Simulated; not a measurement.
`C[C@H]1C[Si@H]1Cl` + `C[N](C)[Hf]([OH])([Cl])[N](C)C` → `C[O][Hf]([Cl])([N](C)C)[N](C)C` + `Cl[SiH]1CC1`  (substitution at a C–C bond)

Isolated molecules relaxed with PBE0-D4/def2-TZVP; ΔE leaves out vibrations. CCSD(T)/CBS adds triple-zeta CCSD(T) − MP2 to the extrapolated MP2 energy (def2 sets, frozen cores). Functionals use def2-TZVPP. B3LYP here is the variant with VWN-RPA as its local correlation; programs differ in this. Elements past krypton have def2 core potentials. For Hf outer-core shells are correlated without core-valence functions, which leaves a few kJ/mol of doubt a bond. Each species was taken in one conformer, which may not be the lowest.

Is it downhill or uphill in electronic energy at CCSD(T)/CBS, and by how much? (Estimate.)

The program gave: Uphill: ΔE = +0.53 eV.

What do these levels give: PBE-D4, ωB97M-V, B2PLYP, B3LYP, HF/def2-TZVPP, MP2/def2-TZVPP, SCS-MP2/def2-TZVPP, CCSD/def2-TZVPP, MP2/def2-QZVPP, SCS-MP2/def2-QZVPP, HF/CBS(def2), CCSD/CBS(def2)? (Estimate.)

The calculation gave: PBE-D4 0.48, ωB97M-V 0.50, B2PLYP 0.44, B3LYP 0.40, HF/def2-TZVPP 0.36, MP2/def2-TZVPP 0.54, SCS-MP2/def2-TZVPP 0.48, CCSD/def2-TZVPP 0.47, MP2/def2-QZVPP 0.57, SCS-MP2/def2-QZVPP 0.51, HF/CBS(def2) 0.35, CCSD/CBS(def2) 0.52 eV.

Largest T1 diagnostic among the species: 0.014.

In def2-TZVPP, CCSD(T) changes the Hartree–Fock value by +0.12 eV (the triples alone add +0.01 eV) and MP2 changes it by +0.18 eV. The D4 term adds +0.04 eV with B3LYP and +0.02 eV with PBE0; it sums over pairs of atoms, weighted by their polarisabilities, and B3LYP, whose exchange is more repulsive, gets the larger term.

Wall-clock times of runs on species here (9 to 25 atoms): PBE-D4/def2-TZVPP single point (4 runs), 2.3 to 9.5 s each on 2 to 4 threads, plus one NVIDIA H100 GPU for 2 of the runs; PBE0-D4/def2-TZVP vibrational analysis, 2.7 min on 2 threads. They ran on various AMD EPYC, Arm Neoverse and Intel Xeon processors (where recorded). Some hosts and some GPUs were shared, and the program was a development build.
